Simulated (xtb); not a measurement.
Level of theory: GFN2-xTB (xtb).

```
xtb start.xyz --ohess tight --gfn 2 --chrg 0 --uhf 0 --iterations 400

# start.xyz
4

B     -0.001700    -0.008528    -0.309627
H     -0.160383     1.087458    -0.744729
H      0.926462    -0.583331    -0.772759
H     -0.764379    -0.495599     0.449570
```

Output:

```
[...]
.............................. CYCLE    3 ..............................
 * total energy  :    -2.7394903 Eh     change       -0.3558711E-02 Eh
   gradient norm :     0.0147571 Eh/α   predicted    -0.5225723E-02 (  46.84%)
.............................. CYCLE    4 ..............................
 * total energy  :    -2.7400032 Eh     change       -0.5129279E-03 Eh
   gradient norm :     0.0056147 Eh/α   predicted    -0.8766309E-03 (  70.91%)
.............................. CYCLE    5 ..............................
 * total energy  :    -2.7401265 Eh     change       -0.1233547E-03 Eh
   gradient norm :     0.0003682 Eh/α   predicted    -0.1244542E-03 (   0.89%)
.............................. CYCLE    6 ..............................
 * total energy  :    -2.7401267 Eh     change       -0.1625637E-06 Eh
   gradient norm :     0.0001024 Eh/α   predicted    -0.1584691E-06 (  -2.52%)
   *** GEOMETRY OPTIMIZATION CONVERGED AFTER 6 ITERATIONS ***
  Final Singlepoint                |
           -------------------------------------------------

          ...................................................
          :                      SETUP                      :
          :.................................................:
          :  # basis functions                   7          :
          :  # atomic orbitals                   7          :
          :  # shells                            5          :
          :  # electrons                         6          :
          :  max. iterations                   400          :
          :  Hamiltonian                  GFN2-xTB          :
          :  restarted?                      false          :
          :  GBSA solvation                  false          :
          :  PC potential                    false          :
          :  electronic temp.          300.0000000     K    :
          :  accuracy                    1.0000000          :
          :  -> integral cutoff          0.2500000E+02      :
          :  -> integral neglect         0.1000000E-07      :
          :  -> SCF convergence          0.1000000E-05 Eh   :
          :  -> wf. convergence          0.1000000E-03 e    :
          :  Broyden damping             0.4000000          :
          :  net charge                          0          :
          :  unpaired electrons                  0          :
          ...................................................

 iter      E             dE          RMSdq      gap      omega  full diag
   1     -2.7768428 -0.277684E+01  0.124E-05    4.50       0.0  T
   2     -2.7768428 -0.177636E-13  0.601E-06    4.50    8314.5  T
   3     -2.7768428 -0.710543E-14  0.435E-07    4.50  100000.0  T

   *** convergence criteria satisfied after 3 iterations ***

         #    Occupation            Energy/Eh            Energy/eV
      -------------------------------------------------------------
         1        2.0000           -0.5081205             -13.8267
         2        2.0000           -0.4397511             -11.9662
         3        2.0000           -0.4397449             -11.9661 (HOMO)
         4                         -0.2745507              -7.4709 (LUMO)
         5                          0.3332853               9.0692
         6                          0.3334404               9.0734
         7                          0.3737092              10.1691
      -------------------------------------------------------------
                  HL-Gap            0.1651942 Eh            4.4952 eV
             Fermi-level           -0.3571478 Eh           -9.7185 eV


         :::::::::::::::::::::::::::::::::::::::::::::::::::::
         ::                     SUMMARY                     ::
         :::::::::::::::::::::::::::::::::::::::::::::::::::::
         :: total energy              -2.740126710702 Eh    ::
         :: gradient norm              0.000102223801 Eh/a0 ::
         :: HOMO-LUMO gap              4.495164046802 eV    ::
         ::.................................................::
         :: SCC energy                -2.776842792667 Eh    ::
         :: -> isotropic ES            0.017276916835 Eh    ::
         :: -> anisotropic ES          0.004870414602 Eh    ::
         :: -> anisotropic XC         -0.000724806055 Eh    ::
         :: -> dispersion             -0.000589659970 Eh    ::
         :: repulsion energy           0.036716081965 Eh    ::
         :: add. restraining           0.000000000000 Eh    ::
         :: total charge               0.000000000000 e     ::
         :::::::::::::::::::::::::::::::::::::::::::::::::::::

           -------------------------------------------------
          |                Numerical Hessian                |
           -------------------------------------------------
step length          :   0.00500
SCC accuracy         :   0.30000
Hessian scale factor :   1.00000
frozen atoms in %    :   0.00000    0
RMS gradient         :   0.00010
estimated CPU  time      0.00 min
estimated wall time      0.00 min

writing file <hessian>.

 projected vibrational frequencies (cm⁻¹)
eigval :       -0.00    -0.00     0.00     0.00     0.00     0.00
eigval :      883.73  1165.44  1165.60  2657.66  2730.48  2731.11
           -------------------------------------------------
          |                Property Printout                |
           -------------------------------------------------

    * Orbital Energies and Occupations

         #    Occupation            Energy/Eh            Energy/eV
      -------------------------------------------------------------
         1        2.0000           -0.5081205             -13.8267
         2        2.0000           -0.4397511             -11.9662
         3        2.0000           -0.4397449             -11.9661 (HOMO)
         4                         -0.2745507              -7.4709 (LUMO)
         5                          0.3332853               9.0692
         6                          0.3334404               9.0734
         7                          0.3737092              10.1691
      -------------------------------------------------------------
                  HL-Gap            0.1651942 Eh            4.4952 eV
             Fermi-level           -0.3571478 Eh           -9.7185 eV

     #   Z          covCN         q      C6AA      α(0)
     1   5 B        2.822     0.242    17.670     7.022
     2   1 H        0.941    -0.081     4.924     3.469
     3   1 H        0.941    -0.081     4.924     3.469
     4   1 H        0.941    -0.081     4.924     3.469

 Mol. C6AA /au·bohr⁶  :        117.868000
 Mol. C8AA /au·bohr⁸  :       2466.218777
 Mol. α(0) /au        :         17.429470

Wiberg/Mayer (AO) data.
largest (>0.10) Wiberg bond orders for each atom

 ---------------------------------------------------------------------------
     #   Z sym  total        # sym  WBO       # sym  WBO       # sym  WBO
 ---------------------------------------------------------------------------
     1   5 B    2.977 --     4 H    0.992     2 H    0.992     3 H    0.992
     2   1 H    0.993 --     1 B    0.992
     3   1 H    0.993 --     1 B    0.992
     4   1 H    0.993 --     1 B    0.992
 ---------------------------------------------------------------------------

Topologies differ in total number of bonds
Writing topology from bond orders to xtbtopo.mol

molecular dipole:
                 x           y           z       tot (Debye)
 q only:       -0.000      -0.000      -0.000
   full:       -0.000      -0.000      -0.000       0.001
molecular quadrupole (traceless):
                xx          xy          yy          xz          yz          zz
 q only:       -0.017       0.173      -0.184       0.369       0.232       0.201
  q+dip:        0.012      -0.126       0.134      -0.269      -0.169      -0.146
   full:       -0.049       0.499      -0.530       1.063       0.667       0.580

           -------------------------------------------------
          |                Geometry Summary                 |
           -------------------------------------------------
Refinement of some symmetry elements was terminated before convergence was reached.
Some symmetry elements may remain unidentified.
Molecule has the following symmetry elements: (C3) 3*(C2) (S3) 4*(sigma)
It seems to be the D3h point group

      molecular mass/u    :       13.8348503
   center of mass at/Å    :       -0.0000858      -0.0000483      -0.3444547
  moments of inertia/u·Å² :        0.2050350E+01   0.2050452E+01   0.4100802E+01
rotational constants/cm⁻¹ :        0.8221832E+01   0.8221423E+01   0.4110814E+01

 * 3 selected distances

     #   Z          #   Z                                           value/Å
     1   5 B        2   1 H                                       1.1645627
     1   5 B        3   1 H                                       1.1645914 (max)
     1   5 B        4   1 H                                       1.1644807 (min)

 * 1 distinct bonds (by element types)

   Z      Z             #   av. dist./Å        max./Å        min./Å
   1 H    5 B           3     1.1645449     1.1645914     1.1644807

           -------------------------------------------------
          |               Frequency Printout                |
           -------------------------------------------------
 projected vibrational frequencies (cm⁻¹)
eigval :       -0.00    -0.00     0.00     0.00     0.00     0.00
eigval :      883.73  1165.44  1165.60  2657.66  2730.48  2731.11
 reduced masses (amu)
   1:  6.73   2:  5.78   3:  7.04   4:  1.86   5:  5.89   6:  1.72   7:  3.15   8:  2.04
   9:  2.03  10:  1.01  11:  2.12  12:  2.12
 IR intensities (km·mol⁻¹)
   1:  0.00   2:  0.00   3:  0.00   4:  0.00   5:  0.00   6:  0.00   7:277.59   8: 23.61
   9: 23.61  10:  0.00  11:120.21  12:120.21
 Raman intensities (Ä⁴*amu⁻¹)
   1:  0.00   2:  0.00   3:  0.00   4:  0.00   5:  0.00   6:  0.00   7:  0.00   8:  0.00
   9:  0.00  10:  0.00  11:  0.00  12:  0.00
 output can be read by thermo (or use thermo option).
 writing <g98.out> molden fake output.
 recommended (thermochemical) frequency scaling factor: 1.0
           -------------------------------------------------
          |             Thermodynamic Functions             |
           -------------------------------------------------

d3h symmetry found (for desy threshold:  0.10E+00) used in thermo

          ...................................................
          :                      SETUP                      :
          :.................................................:
          :  # frequencies                           6      :
          :  # imaginary freq.                       0      :
          :  linear?                             false      :
          :  only rotor calc.                    false      :
          :  symmetry                              d3h      :
          :  rotational number                       6      :
          :  scaling factor                  1.0000000      :
          :  rotor cutoff                   50.0000000 cm⁻¹ :
          :  imag. cutoff                  -20.0000000 cm⁻¹ :
          :.................................................:

    mode    ω/cm⁻¹     T·S(HO)/kcal·mol⁻¹    T·S(FR)/kcal·mol⁻¹   T·S(vib)
   ------------------------------------------------------------------------
   ------------------------------------------------------------------------

   temp. (K)  partition function   enthalpy   heat capacity  entropy
                                   cal/mol     cal/K/mol   cal/K/mol   J/K/mol
 298.15  VIB   1.02                   60.214      0.982      0.244
         ROT   52.9                  888.752      2.981     10.866
         INT   54.0                  948.966      3.963     11.110
         TR   0.498E+26             1481.254      4.968     33.807
         TOT                        2430.2203     8.9309    44.9170   187.9328

       T/K    H(0)-H(T)+PV         H(T)/Eh          T*S/Eh         G(T)/Eh
   ------------------------------------------------------------------------
    298.15    0.387280E-02    0.296936E-01    0.213415E-01    0.835210E-02
   ------------------------------------------------------------------------

         :::::::::::::::::::::::::::::::::::::::::::::::::::::
         ::                  THERMODYNAMIC                  ::
         :::::::::::::::::::::::::::::::::::::::::::::::::::::
         :: total free energy          -2.731774609932 Eh   ::
         ::.................................................::
         :: total energy               -2.740126710702 Eh   ::
         :: zero point energy           0.025820818262 Eh   ::
         :: G(RRHO) w/o ZPVE           -0.017468717492 Eh   ::
         :: G(RRHO) contrib.            0.008352100770 Eh   ::
         :::::::::::::::::::::::::::::::::::::::::::::::::::::

optimized geometry written to: xtbopt.xyz

           -------------------------------------------------
          | TOTAL ENERGY               -2.740126710702 Eh   |
          | TOTAL ENTHALPY             -2.710433089874 Eh   |
          | TOTAL FREE ENERGY          -2.731774609932 Eh   |
          | GRADIENT NORM               0.000102223507 Eh/α |
          | HOMO-LUMO GAP               4.495164031109 eV   |
           -------------------------------------------------

------------------------------------------------------------------------
```

Cost: about 0.020 core-seconds (a rough figure).
